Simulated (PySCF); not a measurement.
B(H)3(CO) (CH₃BO), SMILES B.[C-]#[O+] (of its parts, which are bonded in the computed structure), neutral, multiplicity 1.

Geometry optimised at PBE-D3(BJ)/def2-TZVP. The isomer is the one that the SMILES or the coordinates give; other isomers of the formula were not compared.

Two levels are set side by side: PBE/def2-TZVPD (PySCF) and PBE0/def2-TZVPD (PySCF). Same geometry, gas phase. Differences are taken from unrounded values.

```json
[
 {"quantity": "orbital gap (eV)", "PBE0": "8.05", "PBE": "5.73", "PBE minus PBE0": "-2.33"},
 {"quantity": "highest occupied level (eV)", "PBE0": "-9.60", "PBE": "-8.30", "PBE minus PBE0": "1.30"},
 {"quantity": "lowest empty level (eV)", "PBE0": "-1.54", "PBE": "-2.57", "PBE minus PBE0": "-1.03"},
 {"quantity": "dipole moment (D)", "PBE0": "1.21", "PBE": "1.09", "PBE minus PBE0": "-0.12"},
 {"quantity": "mean polarisability (bohr³)", "PBE0": "34.3", "PBE": "35.5", "PBE minus PBE0": "1.2"}
]
```

PBE's occupied levels lie high since its potential decays too fast outside the molecule; exact exchange lowers them and widens the gap. Loosely held outer electrons make PBE densities more polarisable. Differences between two approximate levels are no errors against the true value.

Rough cost on one machine, each run with all the roots and properties that it gave: PBE0 against PBE within a factor of 2.
